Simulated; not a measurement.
Consider the cleavage of the Si–Si bond: `COB[SiH2][SiH3]` + `[OH][Al]([OH])[F]` → `[OH][Al]([F])[O][SiH3]` + `COB[SiH3]`.

Gas-phase electronic energies from the program, PBE0-D4/def2-TZVP geometries. CCSD(T)/CBS is the MP2 limit (def2-TZVPP, def2-QZVPP) plus CCSD(T) − MP2 in def2-TZVPP, frozen cores. DFT in def2-TZVPP. One conformer a species, not always the lowest.

CCSD(T)/CBS gives -1.03 eV.

(1) Another level gave -0.75 eV. Which?
A. ωB97M-V/def2-TZVPP
B. PBE0/def2-TZVPP
C. r2SCAN-D4/def2-TZVPP
D. PBE/def2-TZVPP

Largest T1 diagnostic among the species: 0.015.

Results:

(1) D. PBE -0.75, ωB97M-V -1.05, PBE0 -0.85, r2SCAN-D4 -0.94 eV.

From PBE to PBE0 (25 % exact exchange), in def2-TZVPP and without D4, ΔE moves by −0.10 eV. In def2-TZVPP, CCSD(T) changes the Hartree–Fock value by +0.35 eV (the triples alone add +0.05 eV) and MP2 changes it by +0.29 eV.

CCSD(T)/CBS has its own doubt, a few kJ/mol and more with outer-core shells, so smaller differences from it don't rank the levels.

Wall times of runs on species here: CCSD(T)/def2-TZVPP single point (4 runs), 27 s to 16 min each. They ran on 2 to 4 threads of Arm Neoverse V2 or Intel Xeon Platinum 8488C (where recorded). Some shared hosts; development build.
